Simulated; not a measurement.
Reactions of C₃H₉NSi (`C[Si]N(C)C`).

Gas-phase electronic energies from the program, PBE0-D4/def2-TZVP geometries. CCSD(T)/CBS is the MP2 limit (def2-TZVPP, def2-QZVPP) plus CCSD(T) − MP2 in def2-TZVPP, frozen cores. This one scheme is used for every species, atoms too. No spin–orbit coupling; open shells (•) take unrestricted orbitals. Spin–orbit coupling would lower the free atoms: a little for C, Si. Elements past krypton have def2 core potentials. Bonds to Zr are less sure, by a few kJ/mol each and by 10 to 20 or more in all where they break to atoms, as the def2 sets lack core-valence functions. Each species was taken in one conformer, which may not be the lowest.

Problem. Order these by ΔE at CCSD(T)/CBS, lowest first. (An estimate is asked.)
A. `C[Si]N(C)C` + `[OH][Zr]([OH])([OH])[SH]` → `C[O][Zr]([OH])([OH])[SH]` + `CN(C)[SiH]`
B. `C[Si]N(C)C` → `CC(=N)C[SiH3]`
C. `C[Si]N(C)C` → `[CH2]` (triplet) + `CN(C)[SiH]`
D. `C[Si]N(C)C` → `CC([SiH3])C=N`
E. `C[Si]N(C)C` + `CO[SiH](Cl)Cl` → `C[SiH]` + `CO[Si](Cl)(Cl)N(C)C`
F. `C[Si]N(C)C` + H₂O → `CN(C)[Si]O` + CH₄
G. `C[Si]N(C)C` → 3 C• + 9 H• + N• + Si•

Solution. F (-1.39 eV), B (-0.08 eV), D (+0.22 eV), E (+0.63 eV), A (+0.85 eV), C (+4.90 eV), G (+54.04 eV).

Largest T1 diagnostic: 0.017, for `[OH][Zr]([OH])([OH])[SH]`.

Wall times of runs on species here: PBE0-D4/def2-TZVP vibrational analysis (10 runs), 0.8 s to 3.4 min each. They ran on 2 to 4 threads of various AMD EPYC, Arm Neoverse and Intel Xeon processors (where recorded), plus one NVIDIA H100 GPU for one of the runs. Some shared hosts and GPUs; development build.
